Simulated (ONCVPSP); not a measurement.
**Varying the ONCV potential for curium**

Base potential:

* Element: curium
* Generator: ONCVPSP 4.0.1
* Type: optimised norm-conserving Vanderbilt (ONCV)
* Functional: PBEsol
* Relativity: scalar-relativistic
* Frozen core: [Xe] 4f14 5d10
* Valence charge: 18
* Reference configuration: 5f7 6s2 6p6 6d1 7s2
* Partial waves: 6s+7s: rc 2.50 bohr, ncon 4, nbas 7, qcut 4 1/bohr, 2 projectors; 6p: rc 2.85 bohr, ncon 4, nbas 7, qcut 6 1/bohr, 1 projector; 6d: rc 3.10 bohr, ncon 3, nbas 8, qcut 4.8 1/bohr, 2 projectors, debl 2.7 Ha; 5f: rc 1.55 bohr, ncon 4, nbas 9, qcut 13.3 1/bohr, 2 projectors, debl 1.2 Ha
* Local potential: polynomial inside 1.00 bohr (lpopt 5, dvloc0 0 Ha)
* Core correction: Teter function, fcfact 5.75, rcfact 1.75

Cutoffs, loose and tight: the cutoffs (Ha) at which the residual kinetic energy of the hardest occupied pseudo-wave falls to 1 and 0.1 mHa per electron. They do not see the model core or the augmentation charge, which bear on the density cutoff. Test errors are all-electron minus pseudo excitation energies from the reference, over the configurations 5f7 6s2 6p6 6d1 7s1; 5f7 6s2 6p6 6d1 7s0; 5f7 6s2 6p6 6d0 7s0; 5f6 6s2 6p6 6d2 7s1. A dash means not determined; rows that change the core or the reference have their own tests. The largest error is taken over the tests solved by every variant that gives reliable tests at all: 5f6 6s2 6p6 6d2 7s1; 5f7 6s2 6p6 6d1 7s0; 5f7 6s2 6p6 6d1 7s1.

A true bound ghost makes a file unfit for plane-wave use even where its test errors are small: the radial tests pick states by their node count and pass the ghost by.

```tsv
change	outcome	cutoff, loose	cutoff, tight	bound ghosts	GHOST(+) flags above zero	largest test error (meV)
base	generated	58 Ha	66 Ha	s, p	d	-29
core [Xe] 4f14, valence charge 28; reference 5d10 5f7 6s2 6p6 6d1; waves now 6s: rc 2.25 bohr, ncon 4, nbas 7, qcut 5.1 1/bohr, 2 projectors, debl 3.3 Ha; 6p: rc 2.15 bohr, ncon 3, nbas 6, qcut 8 1/bohr, 1 projector; 5d+6d: rc 1.35 bohr, ncon 3, nbas 8, qcut 11.4 1/bohr, 2 projectors; 5f: rc 1.35 bohr, ncon 3, nbas 7, qcut 13.9 1/bohr, local; local potential the f channel	generated, projector energies reset by the program	65 Ha	74 Ha	s, p	none	+99
f: rc 1.4	generated	62 Ha	71 Ha	s, p, f	d	-29
all radii but the core radius scaled by about 1.27 (s 3.18, p 3.62, d 3.94, f 1.96 bohr); local potential polynomial inside 1.26 bohr (lpopt 5, dvloc0 0 Ha)	generated	54 Ha	62 Ha	s, p	d	-776
s: qcut 4.5; p: qcut 6.8; d: qcut 5.4; f: qcut 15	generated	59 Ha	67 Ha	s, p	d	-28
```

Q: What comes out with this change to the base: f: ncon 3, nbas 8?

A: outcome: generated; cutoff, loose: 56 Ha; cutoff, tight: 65 Ha; bound ghosts: s, p; GHOST(+) flags above zero: d; largest test error (meV): +33.

Q: What comes out with this change to the base: local potential polynomial inside 1.45 bohr (lpopt 5, dvloc0 3 Ha)?

A: outcome: generated; cutoff, loose: 58 Ha; cutoff, tight: 66 Ha; bound ghosts: none; GHOST(+) flags above zero: s; largest test error (meV): +101.

Q: What comes out with this change to the base: functional LDA (Perdew-Zunger)?

A: outcome: generated; cutoff, loose: 58 Ha; cutoff, tight: 66 Ha; bound ghosts: s, p; GHOST(+) flags above zero: d; largest test error (meV): +32.

Time and hardware: 8 timed runs behind this took 7.1 to 9.1 s of wall time each (median 7.4 s), on one thread (processor not recorded).
